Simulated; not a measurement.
Computed with an electronic-structure code on PBE0-D4/def2-TZVP structures; ΔE is electronic, products minus reactants. CCSD(T)/CBS is the MP2 limit (def2-TZVPP, def2-QZVPP) plus CCSD(T) − MP2 in def2-TZVPP, frozen cores. This one scheme is used for every species. DFT in def2-TZVPP. Scalar relativity is left out up to krypton. Each species was taken in one conformer, which may not be the lowest.

Consider the substitution at a C–C bond: `C[CH](S)[Zn][F]` + `PS` → `CSP` + `[F][Zn][CH2]S`.

| level | ΔE (kcal/mol) |
| --- | --- |
| ωB97M-V | 0.2 |
| CCSD/CBS(def2) | 0.4 |

Question: What does CCSD(T)/CBS give? (Best estimate.)

Answer: the program gave: +0.4 kcal/mol. The listed levels differ from it by -0.2, 0.0 kcal/mol.

Largest T1 diagnostic among the species: 0.016.

In def2-TZVPP, CCSD(T) changes the Hartree–Fock value by +1.8 kcal/mol (the triples alone add +0.1 kcal/mol) and MP2 changes it by +1.7 kcal/mol.

CCSD(T)/CBS has its own doubt, a few kJ/mol, so smaller differences from it don't rank the levels.

Wall-clock times of runs on species here: PBE0-D4/def2-TZVP vibrational analysis (3 runs), 20 to 78 s each. They ran on 2 to 4 threads of Arm Neoverse V1 (where recorded). Some shared hosts; development build.
